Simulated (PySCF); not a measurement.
Intended: C3H10NSi (SMILES CC(C)[N][SiH3]), doublet, geometry from GFN2-xTB, CAMB3LYP/6-31G (PySCF).

The PySCF input:
```python
from pyscf import gto, scf, dft

mol = gto.M(
    atom='''
C    -1.03168335    1.41627940    0.43262065
C    -0.75485625   -0.06269579    0.71937059
C    -1.95336901   -0.93936973    0.29918919
N     0.41021763   -0.57982438    0.17119726
Si    1.70678196   -0.02210641   -0.73786580
H    -1.94308009    1.73650666    0.93181017
H    -1.14200511    1.56630404   -0.63869271
H    -0.20281708    2.02598764    0.78282218
H    -0.65548525   -0.18740293    1.81515368
H    -1.73618709   -1.98371832    0.50302542
H    -2.84593958   -0.64273490    0.84343636
H    -2.12675227   -0.82150066   -0.76729518
H     2.89010618   -0.51365032   -0.02257233
H     1.57908167   -0.71597774   -2.02978355
H     1.85605960    1.41916374   -0.99324642
''',
    basis='6-31g',
    spin=2,
    verbose=4,
)

mf = dft.UKS(mol)
mf.xc = 'camb3lyp'
mf.kernel()
```

The log (banner, timings and long lists left out):

```
Traceback (most recent call last):
  File "input.py", line 3, in <module>
  File "site-packages/pyscf/gto/mole.py", line 119, in M
  File "site-packages/pyscf/gto/mole.py", line 2604, in build
  File "site-packages/pyscf/gto/mole.py", line 2392, in nelec
RuntimeError: Electron number 49 and spin 2 are not consistent
Note mol.spin = 2S = Nalpha - Nbeta, not 2S+1
```

### Question
Why isn't this the intended calculation, and what should change?

### Answer
spin was given the multiplicity 2S+1, but PySCF reads 2S. The program stops before any SCF cycle: `RuntimeError: Electron number 49 and spin 2 are not consistent`. Mend: spin=1.
```diff
     basis='6-31g',
-    spin=2,
+    spin=1,
 )
```
The mended run converges to -464.30372 Eh.
